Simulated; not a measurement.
Atom: Rh, charge 0, multiplicity 4.

Quantity: electron affinity (to the triplet state of charge -1; a negative value means that the extra electron is unbound and the number depends on the basis; each state is the SCF solution reached for its spin; for the triplet the Hartree-Fock reference is unstable and T1 is 0.037), in eV. Cores are frozen in the correlated levels unless marked. UHF or UKS for open shells. No spin-orbit coupling. Frozen are the shells of the preceding noble gas and the d and f shells that filled before the atom's block. Past Kr the def2 sets carry scalar-relativistic core potentials. Anions need diffuse functions: def2-D sets add few. 

```tsv
level	program	electron affinity (eV)
SVWN5/def2-TZVPD	unnamed code	1.25
PBE/def2-TZVPD	unnamed code	0.96
r2SCAN/def2-TZVPD	unnamed code	0.85
B3LYP/def2-TZVPD	unnamed code	1.01
PBE0/def2-TZVPD	unnamed code	0.76
BHLYP/def2-TZVPD	unnamed code	0.69
CAM-B3LYP/def2-TZVPD	unnamed code	0.87
wB97M-V/def2-TZVPD	unnamed code	0.88
wB97X-V/def2-TZVPD	unnamed code	0.71
wB97X/def2-TZVPD	unnamed code	1.14
B2PLYP/def2-TZVPD	unnamed code	0.79
CCSD/def2-SVPD	unnamed code	0.65
CCSD/def2-TZVPPD	unnamed code	0.69
CCSD/def2-QZVPPD	unnamed code	0.84
CCSD(T)/def2-SVPD	unnamed code	0.74
CCSD(T)/def2-TZVPPD	unnamed code	0.81
CCSD(T)/def2-QZVPPD	unnamed code	0.98
```

The program is a first-principles code.
